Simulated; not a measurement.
Reactions of `BCCBr`.

Program: an electronic-structure code. Geometries: PBE0-D4/def2-TZVP. ΔE: electronic, gas phase. CBS: MP2 limit from def2 TZ/QZ plus the TZ coupled-cluster correction, frozen cores. This one scheme is used for every species, atoms too. DFT in def2-TZVPP. B3LYP here is the variant with VWN-RPA as its local correlation; programs differ in this. No spin–orbit coupling; open shells (•) take unrestricted orbitals. Spin–orbit coupling would lower the free atoms: a little for B, C; clearly for Br. def2 core potentials past Kr. Bonds to As, Br, I, Se are less sure, by a few kJ/mol each and by 10 to 20 or more in all where they break to atoms, as the def2 sets lack core-valence functions. Scalar relativity is left out up to krypton. Each species was taken in one conformer, which may not be the lowest. Close contacts that the SMILES don't draw, and that count in the energies: O···B 1.65 Å in `BC(O)OC`.

| reaction | PBE-D4 (kJ/mol) | B3LYP-D4 (kJ/mol) | r2SCAN-D4 (kJ/mol) |
| --- | --- | --- | --- |
| `BCCBr` + H₂O → `BCCO` + HBr | 34 | 34 | 33 |
| `BCCBr` + `CC[SeH]` → `B[Se]CC` + `CCBr` | -107 | -99 | -105 |
| `BCCBr` → B• + Br• + 2 C• + 6 H• | 3620 | 3565 | 3579 |
| `BCCBr` + arsine → `B[AsH2]` + `CCBr` | -25 | -20 | -25 |
| `BCCBr` + `COCO` → `BC(O)OC` + `CCBr` | -13 | 4 | -7 |
| `BCCBr` + HBr → `BrCCBr` + BH₃ | 61 | 57 | 62 |
| `BCCBr` + HI → `BrCI` + `BC` | 16 | 18 | 20 |

(1) Give the CCSD(T)/CBS values in the same order. (An estimate is asked.)

Largest T1 diagnostic: 0.014, for `B[AsH2]`.

## Answers

(1) The program gave: 42, -102, 3557, -24, 6, 57, 19 kJ/mol.

Wall-clock times of runs on species here (2 to 12 atoms): PBE-D4/def2-TZVPP single point (16 runs), 0.25 to 3.4 s each; PBE0-D4/def2-TZVP vibrational analysis (12 runs), 0.8 s to 2.4 min each. They ran on 2 to 4 threads of various AMD EPYC, Arm Neoverse and Intel Xeon processors (where recorded). Some hosts were shared with other jobs. The program was a development build.
